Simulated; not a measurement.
Reactions of C₂H₃FOSi, SMILES `O[SiH]1C=C1F`.

Isolated molecules relaxed with PBE0-D4/def2-TZVP; ΔE leaves out vibrations. CBS: MP2 limit from def2 TZ/QZ plus the TZ coupled-cluster correction, frozen cores. This one scheme is used for every species, atoms too. Open shells (•) are unrestricted, without spin–orbit coupling. Spin–orbit coupling would lower the free atoms: a little for C, F, O, Si. One conformer a species, not always the lowest.

Order these by ΔE at CCSD(T)/CBS, lowest first. (Best estimate.)
A. `O[SiH]1C=C1F` → 2 C• + F• + 3 H• + O• + Si•
B. `O[SiH]1C=C1F` → `F[SiH]1C=CO1`
C. `O[SiH]1C=C1F` + H₂ → `O[SiH]1C=C1` + H–F
D. `O[SiH]1C=C1F` + H₂S → `O[SiH]1C=C1S` + H–F
E. `O[SiH]1C=C1F` → `FC1=C[SiH2]O1`
F. `O[SiH]1C=C1F` + H₂ → `FC1=C[SiH2]1` + H₂O

B (-2.29 eV), C (-1.03 eV), D (-0.66 eV), E (-0.17 eV), F (+0.92 eV), A (+33.25 eV).

Largest T1 diagnostic: 0.014, for `FC1=C[SiH2]O1`.

Wall-clock times of runs on species here: PBE0-D4/def2-TZVP vibrational analysis (9 runs), 0.15 s to 2.5 min each. They ran on 2 threads of Arm Neoverse V1 or Arm Neoverse V2 (where recorded). Some shared hosts; development build.
